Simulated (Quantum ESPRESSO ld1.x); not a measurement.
Question: The table gives one normalised radial function P(r) = r R(r) of Am72+ in [Ar] 3d5 (r in bohr). Method: scalar-relativistic Kohn-Sham, LDA (Slater exchange, VWN5 correlation), spin-polarised, spherical densities, point nucleus; open shells are filled with parallel spins first; computed with ld1.x of Quantum ESPRESSO 7.5.

r	P
0.0008137	0.0322
0.001121	0.0536
0.001543	0.0889
0.002125	0.1471
0.00295	0.2453
0.004063	0.4005
0.005595	0.6451
0.007705	1.0175
0.0107	1.5711
0.01473	2.2910
0.02028	3.1290
0.02793	3.8987
0.03878	4.2794
0.0534	3.9234
0.07354	2.8273
0.1013	1.4664
0.1395	0.4855
0.1936	0.0826
0.2666	0.0062
0.3672	0.0001

Which n and l does it have? It may be an empty orbital.

Answer: n = 2, l = 1: the number of nodes gives n - l - 1 = 0, the rise at small r (about r^(l+1)) gives l, and the extent must fit the shell. The curve is that of 2p up; the table hardly tells the two spins or the two j apart. 2p up: eigenvalue -25016 eV, 0 radial nodes, <r> = 0.0510 bohr, 90 % of the charge inside 0.0834 bohr.

Timing: the calculation behind this needed 0.76 s of wall time on one thread (processor not recorded).
